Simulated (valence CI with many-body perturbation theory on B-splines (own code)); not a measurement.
E1 transitions of Rn4+

Level of theory: valence CI with perturbative core correlation (CI+MBPT): four valence electrons over a frozen Dirac-Fock core [Xe] 4f14 5d10, a basis of 11 s, 11 p, 10 d, 8 f, 5 g, 2 h functions for each j, with the one-electron correlation potential Σ1 (screened to all orders), the two-electron term Σ2, the three-electron term Σ3, Breit, model QED; selected single and double excitations, second order for the rest, scaled by the run's own slope (own B-spline code, finite nucleus).

No measured levels were compared; by estimate levels hold to about 250 cm⁻¹ or 0.2 % of their energy and the worst to 1 %, as in measured heavy ions of charge 2 to 7; those with d or f electrons hold less well. Among the levels kept, up to 280 cm⁻¹ of a level comes from second order outside the variational space, and about a tenth of that is noise between levels of different J, which matters for small intervals. The list stops below the first excitations out of the core.

Lines 151 to 200 of 374 in falling wavelength, among levels below 276310 cm⁻¹, chosen from the strongest by gf and those to the six lowest levels. Wavelengths and rates use the calculated energies, so an error of 400 cm⁻¹ moves a line at 2334 Å by 0.93 % and its rate by three times that or more. Electric multipoles are in the length gauge, E1 and E2 with the static RPA response of the core. Weak lines are less certain than strong ones. Lines between different terms over intervals too small for the method are left out, as are lines whose strength nearly cancels. The highest levels of a list are the least certain.

Levels are named by their leading jj configuration (3d3/2^4 stands for four electrons in 3d with j = 3/2), which in mixed levels can hold well under half, so a name can repeat and another be missing. Letters in brackets count levels of one name in rising energy.

```tsv
λ vac (Å)	Upper	Lower	A (s⁻¹)	S (a.u.) with core polarisation	S without
2334	(6s 6p1/2^2 6d3/2) J=1	(6s^2 6p3/2 7s) J=1 [a]	5.82e+05	1.10e-02	1.21e-02
2332	(6s^2 6p1/2 7p3/2) J=2	(6s 6p1/2 6p3/2^2) J=1 [a]	1.60e+07	5.02e-01	5.12e-01
2319	(5f5/2 6s^2 6p3/2) J=2	(6s 6p1/2 6p3/2^2) J=2 [b]	2.87e+06	8.82e-02	1.13e-01
2251	(6s 6p1/2^2 6d3/2) J=2	(6s^2 6p3/2 7s) J=1 [a]	2.22e+06	6.24e-02	6.86e-02
2236	(6s^2 6p3/2 7p1/2) J=1	(6s^2 6p3/2 6d3/2) J=0	5.64e+07	9.34e-01	9.44e-01
2219	(6s^2 6p1/2 7p1/2) J=0	(6s^2 6p1/2 6d3/2) J=1	2.71e+08	1.46e+00	1.44e+00
2197	(5f5/2 6s^2 6p3/2) J=1	(6s 6p1/2 6p3/2^2) J=2 [b]	7.00e+05	1.10e-02	1.47e-02
2180	(6s^2 6p1/2 7p3/2) J=1	(6s^2 6p1/2 7s) J=0 [b]	2.01e+08	3.08e+00	3.20e+00
2160	(5f7/2 6s^2 6p3/2) J=2	(6s 6p1/2 6p3/2^2) J=1 [b]	1.22e+07	3.03e-01	3.71e-01
2149	(6s^2 6p3/2 7p1/2) J=1	(6s^2 6p3/2 6d3/2) J=1	2.62e+08	3.85e+00	3.89e+00
2139	(5f5/2 6s^2 6p3/2) J=2	(6s 6p1/2 6p3/2^2) J=1 [a]	4.46e+07	1.08e+00	1.25e+00
2134	(6s^2 6p3/2 7p1/2) J=1	(6s^2 6p3/2 6d3/2) J=2	1.75e+08	2.52e+00	2.51e+00
2121	(6s^2 6p3/2 7p1/2) J=2	(6s^2 6p3/2 6d3/2) J=1	1.90e+06	4.47e-02	3.95e-02
2110	(6s 6p3/2^3) J=2	(5f5/2 6s^2 6p1/2) J=3	5.15e+04	1.19e-03	7.25e-04
2107	(6s^2 6p3/2 7p1/2) J=2	(6s^2 6p3/2 6d3/2) J=2	1.43e+08	3.30e+00	3.30e+00
2086	(6s 6p1/2^2 6d3/2) J=1	(6s^2 6p3/2 6d3/2) J=0	1.29e+06	1.74e-02	2.22e-02
2069	(6s^2 6p1/2 7p3/2) J=1	(6s^2 6p1/2 7s) J=1	1.77e+08	2.32e+00	2.41e+00
2068	(6s^2 6p3/2 7p1/2) J=2	(6s^2 6p3/2 6d3/2) J=3	3.47e+08	7.56e+00	7.57e+00
2061	(6s^2 6p1/2 7p3/2) J=2	(6s^2 6p1/2 7s) J=1	6.35e+08	1.37e+01	1.43e+01
2059	(5f5/2 6s^2 6p3/2) J=3	(6s^2 6p1/2 6d5/2) J=3	7.20e+06	2.17e-01	2.62e-01
2056	(5f5/2 6s^2 6p3/2) J=3	(6s^2 6p1/2 6d5/2) J=2	2.22e+07	6.66e-01	8.05e-01
2034	(5f5/2 6s^2 6p3/2) J=1	(6s 6p1/2 6p3/2^2) J=1 [a]	2.47e+07	3.08e-01	3.74e-01
2008	(5f5/2 6s^2 6p1/2) J=2	(6s 6p1/2^2 6p3/2) J=1	6.48e+07	1.29e+00	1.56e+00
1997	(6s 6p1/2^2 6d3/2) J=1	(6s^2 6p3/2 6d3/2) J=2	2.83e+06	3.34e-02	3.91e-02
1974	(5f7/2 6s^2 6p3/2) J=4	(6s^2 6p1/2 6d5/2) J=3	3.99e+07	1.37e+00	1.64e+00
1970	(6s^2 6p1/2 7p3/2) J=1	(6s^2 6p1/2 7s) J=0 [a]	3.08e+08	3.49e+00	3.65e+00
1948	(6s^2 6p1/2 7p3/2) J=1	(6s^2 6p1/2 6d5/2) J=2	4.11e+08	4.50e+00	4.46e+00
1943	(6s^2 6p1/2 7p3/2) J=2	(6s^2 6p1/2 6d5/2) J=3	2.98e+08	5.40e+00	5.33e+00
1941	(6s^2 6p1/2 7p3/2) J=2	(6s^2 6p1/2 6d5/2) J=2	8.84e+06	1.60e-01	1.50e-01
1936	(6s 6p1/2^2 6d3/2) J=2	(6s^2 6p3/2 6d3/2) J=2	3.97e+04	7.11e-04	2.04e-03
1911	(5f5/2 6s^2 6p3/2) J=1	(6s^2 6p1/2 7s) J=0 [b]	2.56e+07	2.65e-01	3.16e-01
1909	(5f5/2 6s^2 6p3/2) J=2	(6s^2 6p1/2 7s) J=1	3.38e+07	5.79e-01	5.92e-01
1902	(6s 6p1/2^2 6d3/2) J=2	(6s^2 6p3/2 6d3/2) J=3	3.95e+06	6.71e-02	8.20e-02
1888	(5f7/2 6s^2 6p3/2) J=2	(6s 6p1/2 6p3/2^2) J=2 [b]	1.42e+06	2.36e-02	3.20e-02
1884	(6s 6p3/2^3) J=1	(5f5/2 6s^2 6p1/2) J=2	2.36e+05	2.34e-03	2.26e-03
1871	(6s^2 6p1/2 7p3/2) J=1	(6s^2 6p1/2 6d3/2) J=1	8.55e+07	8.29e-01	8.28e-01
1865	(6s^2 6p1/2 7p3/2) J=2	(6s^2 6p1/2 6d3/2) J=1	6.51e+06	1.04e-01	1.22e-01
1855	(5f7/2 6s^2 6p3/2) J=3	(6s^2 6p1/2 6d5/2) J=3	8.32e+06	1.83e-01	2.16e-01
1852	(5f7/2 6s^2 6p3/2) J=3	(6s^2 6p1/2 6d5/2) J=2	6.21e+06	1.36e-01	1.62e-01
1834	(6s 6p1/2^2 6p3/2) J=2	(6s^2 6p3/2^2) J=2	1.33e+06	2.02e-02	3.11e-02
1833	(6s^2 6p3/2 7p1/2) J=1	(6s^2 6p3/2 6d5/2) J=2	3.88e+07	3.54e-01	3.57e-01
1825	(5f5/2 6s^2 6p3/2) J=1	(6s^2 6p1/2 7s) J=1	1.43e+06	1.28e-02	1.50e-02
1824	(6s^2 6p1/2 7p1/2) J=1	(6s^2 6p1/2 6d3/2) J=2	7.17e+08	6.45e+00	6.47e+00
1813	(6s^2 6p3/2 7p1/2) J=2	(6s^2 6p3/2 6d5/2) J=2	4.96e+06	7.30e-02	7.52e-02
1807	(5f5/2 6s^2 6p3/2) J=2	(6s^2 6p1/2 6d5/2) J=3	3.63e+07	5.29e-01	5.57e-01
1805	(5f5/2 6s^2 6p3/2) J=2	(6s^2 6p1/2 6d5/2) J=2	2.09e+07	3.03e-01	3.47e-01
1766	(5f7/2 6s^2 6p3/2) J=2	(6s 6p1/2 6p3/2^2) J=1 [a]	3.21e+05	4.36e-03	3.76e-03
1748	(5f5/2 6s^2 6p3/2) J=1	(6s^2 6p1/2 7s) J=0 [a]	9.19e+06	7.27e-02	9.16e-02
1739	(5f5/2 6s^2 6p3/2) J=2	(6s^2 6p1/2 6d3/2) J=1	8.58e+05	1.11e-02	1.16e-02
1736	(6s 6p1/2^2 6p3/2) J=1	(6s^2 6p3/2^2) J=0	2.89e+05	2.24e-03	4.76e-03
```

Time and hardware: the run behind this took 3.7 min of wall time on one thread of Intel Xeon at 2.3 GHz. The host was shared, so the time is rough.
